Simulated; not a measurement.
A made-up structure of C2H5BS, singlet:

| atom | x (Å) | y (Å) | z (Å) |
| --- | --- | --- | --- |
| C1 | 0.9392 | 0.9677 | -0.0435 |
| C2 | 0.1643 | 0.2377 | 0.7603 |
| B3 | -0.6410 | -1.0050 | 0.3197 |
| S4 | -1.3408 | -1.2524 | -1.2967 |
| H5 | 1.0306 | 0.7476 | -1.1038 |
| H6 | 1.5390 | 1.7948 | 0.3236 |
| H7 | 0.1658 | 0.4924 | 1.8195 |
| H8 | 1.0948 | 0.0900 | -0.6171 |
| H9 | -1.0109 | -0.0714 | -1.8510 |

It is relaxed with PBE-D4/def2-SVP and then PBE0-D4/def2-TZVP. Atoms count as bonded within 1.22 times the sum of their covalent radii (H–H: 0.88 Å). The end point is not checked to be a true minimum.

(1) Does its bonding change? (Judge from chemistry; the calculation decides.)

Answers

(1) By the calculation: Yes. Formed: none; broken: H5–H8.

Where it ends: The first stage lowers the energy by 5.68 eV in 20 steps. It ends as C₂H₅BS ([CH3][CH][B][SH]):
C1  (1.443, 0.933, 0.001)
C2  (0.068, 0.457, 0.364)
B3  (-0.694, -0.526, -0.249)
S4  (-1.606, -1.842, -0.907)
H5  (1.439, 1.998, -0.253)
H6  (2.137, 0.807, 0.838)
H7  (-0.398, 0.954, 1.216)
H8  (1.852, 0.391, -0.853)
H9  (-2.300, -1.168, -1.847)
(Å)

Labels in which every atom is bracketed show which atoms are joined, not bond orders.

For scale, one of the runs: PBE0-D4/def2-TZVP relaxation, 160 basis functions, launched by `dft run in.yaml --threads 2 --pin off --events-out ev --progress --plain --max-ram 4352MiB`. Hardware: 2 CPU threads of an Arm Neoverse V2, shared host. Wall time about 21 s.
